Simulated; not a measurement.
The cluster GeC6⁺, relaxed as a doublet with UKS PBE0-D4/def2-SVP, starting from the GFN1-xTB geometry. Force threshold 0.02 eV/Å.

Another isomer (doublet) lies 0.43 eV lower at PBE0-D4/def2-TZVP; other spin states weren't run for this one.

Start:

```tsv
atom	x (Å)	y (Å)	z (Å)
Ge1	1.164	-0.645	-1.404
C2	1.808	0.267	0.186
C3	-1.376	0.261	0.735
C4	0.914	0.617	1.006
C5	-0.367	0.691	1.371
C6	-1.375	-0.361	-0.446
C7	-0.768	-0.830	-1.449
```

Problem. Estimate the energy that the relaxation releases and the steps that it takes.

Solution. 0.33 eV, in 22 steps; 56 s on 4 threads of Arm Neoverse V1 on a shared host. The force fell under the threshold at step 11, but the optimiser went on and released 0.051 eV more. No frequencies were taken in this run, so the end may be a saddle point.

Problem. Does the start keep its bonding and symmetry?

Solution. By distances, no bond broke or formed. The bond that changes most is Ge1–C7, from 1.94 to 2.00 Å (atoms count from 1). Point group C2v at the start, Cs at the end, both within 0.05 Å.

Problem. Predict the relaxed structure.

Solution. 
Cartesian coordinates in Å:
```
Ge 1.399 -0.761 -1.685
C 1.529 0.171 0.058
C -1.285 0.252 0.701
C 0.826 0.617 1.024
C -0.409 0.754 1.498
C -1.534 -0.372 -0.437
C -0.526 -0.661 -1.159
```
Bond lengths: 5 × C–C 1.27 to 1.33 Å; 2 × C–Ge 1.98 to 2.00 Å.
